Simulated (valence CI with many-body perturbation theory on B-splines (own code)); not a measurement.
Values are calculated unless marked as measured or tabulated.
## Level structure of Fr LV

Level of theory: relativistic CI+MBPT: five valence electrons over a frozen Dirac-Fock core [Ar] 3d10, a basis of 9 s, 9 p, 8 d, 6 f, 3 g, 1 h functions for each j, with the one-electron correlation potential Σ1 (screened to all orders), the two-electron term Σ2, the three-electron term Σ3, Breit, model QED; selected single and double excitations, second order for the rest, scaled by the run's own slope (own B-spline code, finite nucleus).

The last digits are not significant, and no measured levels were compared; by estimate large intervals hold to a few tenths of a per cent, small ones and those within an open d or f shell to about a per cent. Among the levels kept, up to 610 cm⁻¹ of a level comes from second order outside the variational space, and about a tenth of that is noise between levels of different J, which matters for small intervals.

Levels 1 to 35 of 35, with energies above the lowest level, (4s^2 4p1/2^2 4p3/2) J=3/2. "Leading %" is the weight of the configuration and term that name the level; weights of strongly mixed levels are sums over their largest components and can fall short, so below about 35 % the name and the second component can differ from the true leading terms, or belong to a minority configuration. In the jj column 3d3/2^4 stands for four electrons in 3d with j = 3/2.

| No. | Configuration | Term | J | E (eV) | Leading % | g | Second component | Leading jj |
| --- | --- | --- | --- | --- | --- | --- | --- | --- |
| 1 | 4s2 4p3 | 2P° | 3/2 | 0.00 | 48 | 1.344 | 27 % 4s2 4p3 2D° | 4s^2 4p1/2^2 4p3/2 (99 %) |
| 2 | 4s2 4p2 4d | 2D | 3/2 | 201.35 | 41 | 0.784 | 34 % 4s2 4p2 4d 4F | 4s^2 4p1/2^2 4d3/2 (99 %) |
| 3 | 4s2 4p3 | 4S° | 3/2 | 220.22 | 55 | 1.459 | 44 % 4s2 4p3 2D° | 4s^2 4p1/2 4p3/2^2 (99 %) |
| 4 | 4s2 4p3 | 2D° | 5/2 | 227.00 | 99 | 1.192 |  | 4s^2 4p1/2 4p3/2^2 (99 %) |
| 5 | 4s2 4p3 | 2P° | 1/2 | 235.72 | 99 | 0.655 |  | 4s^2 4p1/2 4p3/2^2 (99 %) |
| 6 | 4s2 4p2 4d | 2D | 5/2 | 257.74 | 33 | 1.201 | 20 % 4s2 4p2 4d 4D | 4s^2 4p1/2^2 4d5/2 (98 %) |
| 7 | 4s 4p4 | 4P | 5/2 | 354.29 | 68 | 1.466 | 28 % 4s 4p4 2D | 4s 4p1/2^2 4p3/2^2 (95 %) |
| 8 | 4s 4p4 | 2S | 1/2 | 373.45 | 60 | 2.055 | 26 % 4s 4p4 4P | 4s 4p1/2^2 4p3/2^2 (94 %) |
| 9 | 4s 4p4 | 2P | 3/2 | 375.43 | 44 | 1.176 | 32 % 4s 4p4 2D | 4s 4p1/2^2 4p3/2^2 (90 %) |
| 10 | 4s2 4p2 4d | 4F | 5/2 | 420.31 | 46 | 0.959 | 45 % 4s2 4p2 4d 2F | 4s^2 4p1/2 4p3/2 4d3/2 (98 %) |
| 11 | 4s2 4p2 4d | 4F | 3/2 | 421.26 | 39 | 0.901 | 27 % 4s2 4p2 4d 4D | 4s^2 4p1/2 4p3/2 4d3/2 (98 %) |
| 12 | 4s2 4p2 4d | 4D | 1/2 | 421.36 | 80 | 0.191 | 15 % 4s2 4p2 4d 2P | 4s^2 4p1/2 4p3/2 4d3/2 (99 %) |
| 13 | 4s2 4p2 4d | 2G | 7/2 | 427.36 | 53 | 1.026 | 26 % 4s2 4p2 4d 2F | 4s^2 4p1/2 4p3/2 4d3/2 (98 %) |
| 14 | 4s2 4p2 4d | 2D | 5/2 | 445.92 | 37 | 1.163 | 24 % 4s2 4p2 4d 2F | 4s^2 4p1/2 4p3/2 4d3/2 (95 %) |
| 15 | 4s2 4p2 4d | 2D | 3/2 | 448.29 | 35 | 1.195 | 26 % 4s2 4p2 4d 2P | 4s^2 4p1/2 4p3/2 4d3/2 (91 %) |
| 16 | 4s2 4p2 4d | 2P | 1/2 | 449.41 | 38 | 1.698 | 34 % 4s2 4p2 4d 4P | 4s^2 4p1/2 4p3/2 4d3/2 (95 %) |
| 17 | 4s2 4p3 | 2P° | 3/2 | 457.18 | 51 | 1.312 | 28 % 4s2 4p3 2D° | 4s^2 4p3/2^3 (99 %) |
| 18 | 4s2 4p2 4d | 4D | 7/2 | 467.69 | 48 | 1.308 | 36 % 4s2 4p2 4d 4F | 4s^2 4p1/2 4p3/2 4d5/2 (99 %) |
| 19 | 4s2 4p2 4d | 2G | 9/2 | 475.43 | 63 | 1.185 | 36 % 4s2 4p2 4d 4F | 4s^2 4p1/2 4p3/2 4d5/2 (99 %) |
| 20 | 4s2 4p2 4d | 2P | 3/2 | 475.64 | 46 | 1.348 | 24 % 4s2 4p2 4d 4P | 4s^2 4p1/2 4p3/2 4d5/2 (97 %) |
| 21 | 4s2 4p2 4d | 2F | 5/2 | 478.20 | 35 | 1.121 | 28 % 4s2 4p2 4d 2D | 4s^2 4p1/2 4p3/2 4d5/2 (97 %) |
| 22 | 4s2 4p2 4f | 2F° | 5/2 | 479.74 | 39 | 0.847 | 30 % 4s2 4p2 4f 4G° | 4s^2 4p1/2^2 4f5/2 (97 %) |
| 23 | 4s2 4p2 4d | 2D | 5/2 | 491.62 | 38 | 1.278 | 37 % 4s2 4p2 4d 4P | 4s^2 4p1/2 4p3/2 4d5/2 (95 %) |
| 24 | 4s2 4p2 4d | 2F | 7/2 | 492.78 | 62 | 1.128 | 17 % 4s2 4p2 4d 4F | 4s^2 4p1/2 4p3/2 4d5/2 (97 %) |
| 25 | 4s2 4p2 4d | 2D | 3/2 | 496.05 | 61 | 0.933 | 21 % 4s2 4p2 4d 2P | 4s^2 4p1/2 4p3/2 4d5/2 (98 %) |
| 26 | 4s2 4p2 4f | 2F° | 7/2 | 496.62 | 35 | 1.139 | 17 % 4s2 4p2 4f 4F° | 4s^2 4p1/2^2 4f7/2 (97 %) |
| 27 | 4s2 4p2 4d | 2P | 1/2 | 497.94 | 56 | 1.213 | 36 % 4s2 4p2 4d 2S | 4s^2 4p1/2 4p3/2 4d5/2 (97 %) |
| 28 | 4s 4p3 4d | 4D° | 5/2 | 552.45 | 29 | 1.262 | 19 % 4s 4p3 4d 6D° | 4s 4p1/2^2 4p3/2 4d3/2 (96 %) |
| 29 | 4s 4p3 4d | 4D° | 3/2 | 553.28 | 27 | 1.278 | 23 % 4s 4p3 4d 6D° | 4s 4p1/2^2 4p3/2 4d3/2 (97 %) |
| 30 | 4s 4p3 4d | 4P° | 1/2 | 553.57 | 47 | 2.377 | 28 % 4s 4p3 4d 6D° | 4s 4p1/2^2 4p3/2 4d3/2 (97 %) |
| 31 | 4s 4p3 4d | 4F° | 7/2 | 559.19 | 23 | 1.252 | 16 % 4s 4p3 4d 6D° | 4s 4p1/2^2 4p3/2 4d3/2 (92 %) |
| 32 | 4s 4p3 4d | 2D° | 3/2 | 570.54 | 31 | 1.001 | 13 % 4s 4p3 4d 4F° | 4s 4p1/2^2 4p3/2 4d3/2 (89 %) |
| 33 | 4s 4p3 4d | 4D° | 1/2 | 578.78 | 47 | 0.546 | 27 % 4s 4p3 4d 2P° | 4s 4p1/2^2 4p3/2 4d3/2 (95 %) |
| 34 | 4s 4p3 4d | 2F° | 5/2 | 578.91 | 33 | 0.920 | 22 % 4s 4p3 4d 4G° | 4s 4p1/2^2 4p3/2 4d3/2 (93 %) |
| 35 | 4s 4p4 | 4P | 3/2 | 581.31 | 76 | 1.547 | 15 % 4s 4p4 2D | 4s 4p1/2 4p3/2^3 (94 %) |

The ionisation energy to 4s2 4p2 3P_0 of the next ion comes out as 3259.4 eV (NIST: 3257 ± 5 eV (theoretical)). All 35 levels together are meant to be complete up to 581.56 eV.

Cost: the run behind this took 77 s of wall time on one thread of Arm Neoverse V1. The host was shared, so the time is rough.
